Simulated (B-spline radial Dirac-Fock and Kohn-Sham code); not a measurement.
**Relativistic shifts of the levels of Ds⁷⁹⁺**

System: Ds⁷⁹⁺, configuration [Ar] 3d10 4s2 4p1 (predicted ground configuration).

Both columns are ΔSCF binding energies of the configuration average from a B-spline atomic structure program: non-relativistic Hartree-Fock with a point nucleus, and Dirac-Fock with a finite nucleus and the Coulomb interaction alone, averaged over the two j levels with weights 2j+1.

| shell | Hartree-Fock (eV) | Dirac-Fock (eV) | shift (eV) | shift (%) |
| --- | --- | --- | --- | --- |
| 1s | 152001.2 | 189017.2 | +37016.08 | +24.35 |
| 2s | 32048.6 | 42832.1 | +10783.44 | +33.65 |
| 2p | 31333.8 | 35242.5 | +3908.75 | +12.47 |
| 3s | 12353.3 | 15419.4 | +3066.05 | +24.82 |
| 3p | 12009.5 | 13291.4 | +1281.92 | +10.67 |
| 3d | 11401.7 | 11514.6 | +112.85 | +0.99 |
| 4s | 6400.9 | 7563.3 | +1162.34 | +18.16 |
| 4p | 6261.1 | 6783.4 | +522.26 | +8.34 |

Relativity binds 1s, 2s, 2p, 3s, 3p, 3d, 4s, 4p more strongly, among those listed most of all 2s in relative terms.

Values without a named source are computed, but for edge energies of neutral atoms, which are taken from tables.
